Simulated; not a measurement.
`C[SiH2]O[SiH3]` + `C=N` → `C=N[SiH2]O[SiH3]` + CH₄ at 700 K and 1 bar (ligand exchange at the Si–C bond).

Gas-phase electronic energies from the program, PBE0-D4/def2-TZVP geometries. CCSD(T)/CBS is the MP2 limit (def2-TZVPP, def2-QZVPP) plus CCSD(T) − MP2 in def2-TZVPP, frozen cores. This one scheme is used for every species. Each species was taken in one conformer, which may not be the lowest.

```tsv
species	CCSD(T)/CBS energy (Eh)	H − E (kJ/mol)	S (J/(mol·K))
`C[SiH2]O[SiH3]`	-696.28988	305.1	501.1
`C=N`	-94.52360	135.6	268.6
`C=N[SiH2]O[SiH3]`	-750.37116	294.4	519.8
CH₄	-40.46206	145.9	224.0
```

H − E and S are ideal-gas, rigid-rotor, harmonic terms from PBE0-D4/def2-TZVP, for one conformer and one mirror image of each species. 1 Eh = 2625.50 kJ/mol, R = 8.31446 J/(mol·K).

Q: By hand: ΔE, ΔH, ΔS and ΔG.

A: ΔE = (-750.37116) + (-40.46206) − (-696.28988) − (-94.52360) = -0.01974 Eh = -51.8 kJ/mol. Δ(H − E) = 294.4 + 145.9 − 305.1 − 135.6 = -0.4, so ΔH = -52.2 kJ/mol. ΔS = 519.8 + 224.0 − 501.1 − 268.6 = -25.9 J/(mol·K). ΔG = -52.2 − 700 × (-25.9)/1000 = -34.1 kJ/mol.

Q: By hand: the equilibrium constant, and the temperature at which ΔG would vanish if ΔH and ΔS stayed fixed.

A: log₁₀ K = −ΔG/(RT ln 10) = 2.5. ΔG = 0 at ΔH/ΔS = 2015 K.

TΔS isn't small against ΔH here. A doubt of 5 kJ/mol in ΔE shifts log₁₀ K by 0.4 here. Other conformers and mirror images would add mixing entropy, several J/(mol·K) or more a flexible species. Modes under 60 cm⁻¹, often nearly free rotors, make the harmonic entropy too high. These are equilibria of isolated gas molecules and say nothing of rates. Largest T1 diagnostic: 0.013 (customary marks: 0.02 for closed shells, 0.045 for open ones).

Wall-clock times of runs on species here (5 to 12 atoms): PBE0-D4/def2-TZVPP single point (4 runs), 0.25 to 6.5 s each on 2 to 4 threads; CCSD(T)/def2-QZVPP single point (3 runs), 4.8 to 23 s each on 2 threads, plus one NVIDIA H100 GPU for one of the runs; PBE0-D4/def2-TZVP relaxation (4 runs), 0.85 s to 3.2 min each on 2 to 4 threads; PBE0-D4/def2-TZVP vibrational analysis (4 runs), 1.7 s to 6.1 min each on 2 to 4 threads. The processor was Arm Neoverse V1 (where recorded). Some hosts and some GPUs were shared with other jobs. The program was a development build.
